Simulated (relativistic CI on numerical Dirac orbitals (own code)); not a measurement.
# Am4+: 5f valence photoemission

Computed with this model: Dirac-Coulomb-Breit CI, separate exchange-only KLI orbitals for each configuration, model QED (radiative potential, 1s self-energy scaled to tabulated hydrogen-like ionisation energies), valence Slater integrals scaled by 0.7, multiplet model of photoemission in the sudden approximation; configurations [Rn] 5f5 → [Rn] 5f4; 300 K; Lorentzian 0.28 eV and Gaussian 0.3 eV FWHM. Energies are those of the free ion, without screening or charge transfer. The energies are binding energies and can lie tens of eV above those of solids. S is read from ⟨S²⟩ = S(S + 1).

free ion: ground-state S = 2.10, centroid 51.13 eV. Peaks (eV, height): 50.2 (100), 51.5 (49), 52.4 (22), 53.4 (14).

Strongest unbroadened transitions for free ion:

```tsv
Energy (eV)	Relative strength
50.22	100.0
50.98	12.0
51.49	44.0
51.55	0.4
51.92	3.1
51.94	1.7
52.21	0.5
52.32	5.5
52.42	12.4
52.45	0.4
52.78	0.4
52.96	0.5
53.35	1.3
53.37	9.7
53.45	0.6
53.91	4.5
53.96	0.4
54.37	0.7
```
